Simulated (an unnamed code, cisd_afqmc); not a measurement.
Species: InH, charge 1, doublet. InH+ (parent SMILES [InH], doublet).
B3LYP-D3(BJ)/def2-TZVP minimum from the unnamed code:
```xyz
2

In     0.0000     0.0000    -0.0378
H      0.0000     0.0000     1.8523
```
Charge +1, spin multiplicity 2.

Total energies in def2-QZVPP, 3 correlated electrons, 9 frozen orbitals. Open shells are spin-unrestricted; no spin-orbit coupling. Cores are frozen in correlated methods (noble-gas shells, and filled d and f shells in the p block). Past Kr the def2 sets carry scalar-relativistic core potentials. The Monte Carlo rows (phaseless AFQMC, CISD trial, step 0.005/hartree) carry one-sigma bars that omit the constraint's bias. Outlying blocks are dropped, and bars are widened where a walk drifts. Over all cases where full CI ran beside it in this data, AFQMC minus full CI had a median of +0.1 mEh and passed +0.4 mEh in a tenth of the cases. Spin-orbit terms, left out, reach several kcal/mol for Br and I, and more for heavier atoms. The UHF reference of HIn+ (parent SMILES [InH], doublet) is spin-contaminated (<S^2> up to 0.06 over the pure value in the sets run). The spin of HIn+ (parent SMILES [InH], doublet) was assumed, and the state is the lowest solution found for it.

| method | program | energy (Eh) | minus CCSDT (mEh) |
|---|---|---|---|
| HF | unnamed code | -189.52141 | 43.17 |
| MP2 | unnamed code | -189.55128 | 13.29 |
| CCSD | unnamed code | -189.56394 | 0.64 |
| CCSD(T) | unnamed code | -189.56440 | 0.17 |
| CCSDT | unnamed code | -189.56457 | 0.00 |
| AFQMC/CISD | cisd_afqmc | -189.5645 ± 0.0001 | 0.1 ± 0.1 |

Rough core times of the unnamed code's runs on a shared machine: CCSD(T) under 20 s, CCSDT 60 s.
